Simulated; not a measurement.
Lr XXX, configuration [Xe] 4f14 5d6.

All-electron calculation, scalar-relativistic Kohn-Sham, exchange-only PBE, spin-polarised, spherical densities, finite nucleus; open shells are filled with parallel spins first (spin-orbit coupling, left out, can overturn this in heavy ions); Fermi nuclear charge, rms radius 5.95 fm (estimated from 0.836 A^(1/3) + 0.57 fm). Program: a radial shooting solver on a logarithmic mesh with Libxc functionals.

Energy parts (hartree):
| part | energy |
|---|---|
| total | -37142.9073 |
| kinetic | 46259.3933 |
| electron-nucleus | -94092.6966 |
| Hartree | 11232.9662 |
| exchange | -542.5702 |

Orbitals (lengths in bohr, moments of r in powers of bohr; r(max) is where P^2 peaks):
| orbital | occ. | eigenvalue (hartree) | r(max) | <r> | <1/r> |
|---|---|---|---|---|---|
| 1s up | 1 | -5680.586 | 0.006493 | 0.01143 | 153.0 |
| 1s down | 1 | -5680.585 | 0.006493 | 0.01143 | 153.0 |
| 2s up | 1 | -1136.026 | 0.04015 | 0.04790 | 36.15 |
| 2s down | 1 | -1135.972 | 0.04015 | 0.04790 | 36.15 |
| 2p up | 3 | -906.2038 | 0.03566 | 0.04633 | 27.99 |
| 2p down | 3 | -906.1543 | 0.03566 | 0.04633 | 27.99 |
| 3s up | 1 | -319.0745 | 0.1147 | 0.1240 | 13.15 |
| 3s down | 1 | -319.0492 | 0.1147 | 0.1240 | 13.15 |
| 3p up | 3 | -256.8130 | 0.1205 | 0.1310 | 10.91 |
| 3p down | 3 | -256.7859 | 0.1205 | 0.1310 | 10.91 |
| 3d up | 5 | -212.1013 | 0.09915 | 0.1200 | 9.961 |
| 3d down | 5 | -212.0581 | 0.09916 | 0.1200 | 9.960 |
| 4s up | 1 | -107.6811 | 0.2537 | 0.2647 | 5.792 |
| 4s down | 1 | -107.6296 | 0.2537 | 0.2648 | 5.790 |
| 4p up | 3 | -87.31279 | 0.2767 | 0.2900 | 4.922 |
| 4p down | 3 | -87.26594 | 0.2768 | 0.2899 | 4.922 |
| 4d up | 5 | -70.20256 | 0.2786 | 0.2984 | 4.443 |
| 4d down | 5 | -70.14625 | 0.2787 | 0.2983 | 4.444 |
| 4f up | 7 | -53.36847 | 0.2361 | 0.2850 | 4.113 |
| 4f down | 7 | -53.31065 | 0.2361 | 0.2847 | 4.116 |
| 5s up | 1 | -46.18223 | 0.5052 | 0.5159 | 2.805 |
| 5s down | 1 | -45.95055 | 0.5041 | 0.5148 | 2.816 |
| 5p up | 3 | -39.05500 | 0.5609 | 0.5721 | 2.432 |
| 5p down | 3 | -38.78810 | 0.5598 | 0.5715 | 2.437 |
| 5d up | 5 | -32.45259 | 0.6053 | 0.6206 | 2.170 |
| 5d down | 1 | -32.17948 | 0.6044 | 0.6209 | 2.171 |
| 6s up | 0 | -25.40037 | 0.9050 | 0.8890 | 1.594 |
| 6s down | 0 | -25.24549 | 0.9072 | 0.8921 | 1.585 |
| 6p up | 0 | -22.33132 | 1.002 | 0.9771 | 1.420 |
| 6p down | 0 | -22.20285 | 1.004 | 0.9799 | 1.414 |

The highest occupied level is 5d down at -875.65 eV. The spin density at the nucleus is -232.9 e/bohr^3 (1s -7.1, 2s -69.8, 3s 14.5, 4s 55.9, 5s -226.4). For comparison, the ionisation energy in NIST's Atomic Spectra Database is 888 eV (theoretical). In exact Kohn-Sham theory the highest level is minus the ionisation energy, but local and semilocal functionals leave it too shallow, through self-interaction and a potential that decays too fast; potentials with the right tail come closer. Spin moment in Bohr magnetons: 4. The density falls to 0.001 e/bohr^3 at r = 1.46 bohr.

The calculation behind this took 0.29 s of wall time on one thread (processor not recorded).
